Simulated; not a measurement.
Results of a calculation; reference values are marked as such.
Neutral fermium inside a hard spherical wall (all orbitals vanish at R), configuration held at [Rn] 5f12 7s2 and not refilled when levels cross. Level of theory: scalar-relativistic Kohn-Sham, LDA (Slater exchange, VWN5 correlation), spin-polarised, spherical densities, finite nucleus; open shells are filled with parallel spins first (spin-orbit coupling, left out, can overturn this in heavy ions); Fermi nuclear charge, rms radius 5.89 fm (estimated from 0.836 A^(1/3) + 0.57 fm) (a radial shooting solver on a logarithmic mesh with Libxc functionals). Eigenvalues in eV for spin up, with the zero of energy where the potential of the charges vanishes at infinity; a dash marks a level that is unbound or too diffuse for the functional's potential to be trusted. A positive occupied level is held by the wall or, in an anion where self-interaction has pushed it up, behind a barrier. The pressure on the wall is -dE/dV.

R (bohr)  E (hartree)  kinetic (hartree)    e(6s)    e(6p)   e(5f)   e(7s)  e(7p, empty)  e(6d, empty)  pressure (GPa)
free      -34676.1921          42350.868  -60.554  -25.488  -5.676  -4.285        -0.901        -0.746               0
20        -34676.1921          42350.868  -60.554  -25.488  -5.676  -4.285        -0.899        -0.745        < 0.0001
15        -34676.1921          42350.868  -60.553  -25.487  -5.675  -4.284        -0.879        -0.741        < 0.0001
12        -34676.1919          42350.870  -60.537  -25.472  -5.660  -4.272        -0.784        -0.710         0.00288
10        -34676.1907          42350.884  -60.458  -25.394  -5.582  -4.205        -0.525        -0.602          0.0338
7         -34676.1626          42351.079  -59.634  -24.587  -4.768  -3.344         1.508         0.374            1.41
5         -34675.9600          42352.078  -57.159  -22.254  -2.290   0.569         8.855         3.573            23.8
4         -34675.4351          42354.458  -53.584  -18.958   1.442   8.327        21.684         8.658             143

Cost: 8 timed runs behind this needed 0.34 to 0.49 s of wall time each (median 0.38 s), on one thread (processor not recorded).
